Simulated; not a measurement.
The actinium ion Ac4+, 85 electrons, occupied as [Hg] 6p5 (the NIST ground configuration). All-electron calculation, non-relativistic Kohn-Sham, r2SCAN, spin-polarised, spherical densities, point nucleus; open shells are filled with parallel spins first (spin-orbit coupling, left out, can overturn this in heavy ions); meta-GGA in the generalised Kohn-Sham scheme; relativity is left out, which matters for an element this heavy. Program: a radial shooting solver on a logarithmic mesh with Libxc functionals.

Normalised radial functions P(r) = r R(r), r in bohr:

r,5d down
0.001178,0.0000
0.00136,0.0000
0.001583,0.0000
0.001828,0.0001
0.002129,0.0001
0.002458,0.0001
0.002862,0.0002
0.003305,0.0003
0.003817,0.0005
0.004443,0.0007
0.005132,0.0011
0.005974,0.0017
0.006899,0.0025
0.007968,0.0037
0.009276,0.0056
0.01071,0.0083
0.01247,0.0124
0.0144,0.0181
0.01663,0.0261
0.01936,0.0380
0.02236,0.0536
0.02603,0.0760
0.03007,0.1042
0.035,0.1423
0.04042,0.1871
0.04669,0.2399
0.05435,0.3019
0.06277,0.3616
0.07307,0.4171
0.08439,0.4508
0.09746,0.4523
0.1135,0.4037
0.131,0.2990
0.1525,0.1247
0.1762,-0.0876
0.2051,-0.3288
0.2369,-0.5272
0.2735,-0.6446
0.3184,-0.6325
0.3678,-0.4705
0.4281,-0.1561
0.4944,0.2274
0.571,0.6228
0.6648,0.9669
0.7677,1.1601
0.8938,1.1943
1.032,1.0831
1.192,0.8795
1.388,0.6290
1.603,0.4108
1.866,0.2330
2.155,0.1204
2.508,0.0519
2.897,0.0200
3.346,0.0065
3.895,0.0015
4.498,0.0003
5.237,0.0000
6.048,0.0000

5d down: eigenvalue -122.99 eV, 2 radial nodes at r = 0.166, 0.455 bohr, <r> = 0.948 bohr, 90 % of the charge inside 1.38 bohr.

Timing: the run behind this took 0.3 s of wall time on one thread (processor not recorded).
